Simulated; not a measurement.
BNCl₂H₂⁺, that is BCl2(NH2) with one electron fewer: single points at one geometry.

```yaml
crystal:
  periodic: [false, false, false]
  atoms:
    - {symbol: B, position_ang: [0.289543, 0.503360, 0.003611]}
    - {symbol: Cl, position_ang: [1.997381, 0.545712, 0.470503]}
    - {symbol: Cl, position_ang: [-0.529061, 2.005661, -0.454079]}
    - {symbol: N, position_ang: [-0.405629, -0.704656, -0.004276]}
    - {symbol: H, position_ang: [-1.382944, -0.766604, -0.266531]}
    - {symbol: H, position_ang: [0.030711, -1.583472, 0.250772]}
basis:
  gaussian: {orbitals: def2-TZVP, initial_orbitals: start.molden}
total_charge: 1
magnetization: {spin_polarized: true, initial_magnetization: 1}
hamiltonian: {xc: pbe, dispersion: d4}
scf: {omitted_lower_state_checks: [starts]}
output: {orbitals: {seedname: orbitals}}
```

The file start.molden holds the orbitals of an earlier run on this structure, at another level or in another basis.

```sh
$ dft run in.yaml --threads 4 --pin off --events-out ev --progress --plain --max-ram 3916MiB
```

It prints (some lines left out):

```
Functional definition: PBE
924 factors; their error is unknown
mean field evaluation 1: about -27225.8978 eV, gradient 8.9e0 eV
mean field evaluation 2: about -27226.0279 eV, gradient 3.3e-1 eV
mean field evaluation 4: about -27226.0245 eV, gradient 1.7e-1 eV
mean field evaluation 8: about -27226.0594 eV, gradient 3.0e-1 eV
mean field -27226.06012664 eV, -1000.5392551678 hartree, gradient 2.0e-5 eV, S^2 0.755304; 0 other end points of the search recorded, 0 dependent functions left out
reference -27226.06015898 eV, -1000.5392563559 hartree; 24, 23 occupied and 124, 125 virtual orbitals, 924 factors
Total energy: -27226.18200080 eV, -1000.5437339606 hartree
Checks for a lower state left out: starts
```

Hardware: 4 threads of Arm Neoverse V2 on a shared host. Wall time 1.8 s.

First input, but with `hamiltonian: {xc: r2scan, dispersion: d4}` (abridged; 6.5 s):

```
Functional definition: r2SCAN
mean field -27236.12810117 eV, -1000.9092464072 hartree, gradient 6.9e-6 eV, S^2 0.763949
Total energy: -27236.15553378 eV, -1000.9102545371 hartree
Checks for a lower state left out: starts
```

First input, but with `gaussian: {orbitals: def2-TZVPP, initial_orbitals: start.molden}`, `correlation: {method: ccsd_t}`, `scf: {omitted_lower_state_checks: [starts, cluster_reference]}` and without the key `hamiltonian` (abridged; 3.4 min):

```
Functional definition: HF
mean field -27187.83470301 eV, -999.1344967593 hartree, gradient 2.9e-6 eV, S^2 0.764356
12 core orbitals not correlated: weight in the atoms' cores, before any rotation towards them, 1.000 or more for the frozen orbitals, at most 0.000 for the correlated occupied ones
second order -17.30810206 eV of doubles, -0.00000000 eV of singles
cycle   1  -18.09261348 eV  change   -7.8e-1 eV  update   1.0e-1
cycle   2  -18.50830634 eV  change   -4.2e-1 eV  update   3.4e-2
cycle   3  -18.63596556 eV  change   -1.3e-1 eV  update   3.4e-2
cycle   4  -18.64995479 eV  change   -1.4e-2 eV  update   2.2e-2
cycle   5  -18.66286742 eV  change   -1.3e-2 eV  update   1.3e-2
cycle   6  -18.67422244 eV  change   -1.1e-2 eV  update   5.0e-3
cycle   7  -18.67758409 eV  change   -3.4e-3 eV  update   2.2e-3
cycle   8  -18.67807124 eV  change   -4.9e-4 eV  update   6.1e-4
cycle   9  -18.67810493 eV  change   -3.4e-5 eV  update   2.0e-4
cycle  10  -18.67793284 eV  change    1.7e-4 eV  update   6.8e-5
cycle  11  -18.67797872 eV  change   -4.6e-5 eV  update   2.9e-5
cycle  12  -18.67800930 eV  change   -3.1e-5 eV  update   1.0e-5
cycle  13  -18.67800389 eV  change    5.4e-6 eV  update   5.3e-6
perturbative correction -0.84691343 eV, -0.0311234947 hartree
Total energy: -27207.35962033 eV, -999.8520242365 hartree
Checks for a lower state left out: starts, cluster_reference
```

The first input with `hamiltonian: {xc: pbe0, dispersion: d4}` (abridged; 3.8 s):

```
Functional definition: PBE0
mean field -27227.95836109 eV, -1000.6090139969 hartree, gradient 9.9e-6 eV, S^2 0.764771
Total energy: -27228.06058903 eV, -1000.6127708045 hartree
Checks for a lower state left out: starts
```

Geometry: PBE-D4/def2-TZVP, that of the neutral singlet.

Correlated methods freeze 12 core orbitals. At PBE-D4/def2-TZVP the gap within one spin of the charge 1 doublet nearly closes, so an electron or hole may be smeared out by delocalisation error.
